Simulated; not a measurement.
Rn IV, 83 electrons, occupied as [Hg] 6p3 (the NIST ground configuration). All-electron calculation, non-relativistic Kohn-Sham, PBE, spin-polarised, spherical densities, point nucleus; open shells are filled with parallel spins first (spin-orbit coupling, left out, can overturn this in heavy ions); relativity is left out, which matters for an element this heavy. Program: a radial shooting solver on a logarithmic mesh with Libxc functionals.

Normalised radial functions P(r) = r R(r), r in bohr:

```
   r/bohr * 5p up, o 6s down, + 6p up (the largest magnitude, 1.2, reaches the edge; | marks zero, & curves that meet)
  0.00192                             &o
 0.002602                             &o
 0.003498                             &o
 0.004703                             +*o
 0.006323                             +*o
  0.00857                             |+&
  0.01152                             |+o*
  0.01549                             |o+ *
  0.02099                             o +   *
  0.02823                            o|  +   *
  0.03795                          o  |  +    *
  0.05143                          o  | +   *
  0.06915                           o +*
  0.09297                      *   +  |o
    0.125                  *      +   |    o
   0.1694                       *   + |   o
   0.2278                           o |  +  *
   0.3062                      o      |     +         *
    0.415                          o  |  +    *
   0.5579                 *     +     |      o
   0.7501  *                 +        |         o
    1.017    *                      + o
    1.367               o*            |         +
    1.838          o              *   |                 +
    2.471               o            *|               +
    3.348                       o     *       +
    4.502                            o*  +
    6.053                             &
```

5p up: eigenvalue -150.52 eV, 3 radial nodes at r = 0.0710, 0.199, 0.473 bohr, <r> = 0.908 bohr, 90 % of the charge inside 1.30 bohr. 6s down: eigenvalue -43.012 eV, 5 radial nodes at r = 0.0223, 0.0830, 0.205, 0.451, 1.01 bohr, <r> = 1.97 bohr, 90 % of the charge inside 2.80 bohr. 6p up: eigenvalue -35.065 eV, 4 radial nodes at r = 0.0709, 0.197, 0.458, 1.08 bohr, <r> = 2.21 bohr, 90 % of the charge inside 3.15 bohr.

Time and hardware: the run behind this took 0.44 s of wall time on one thread (processor not recorded).
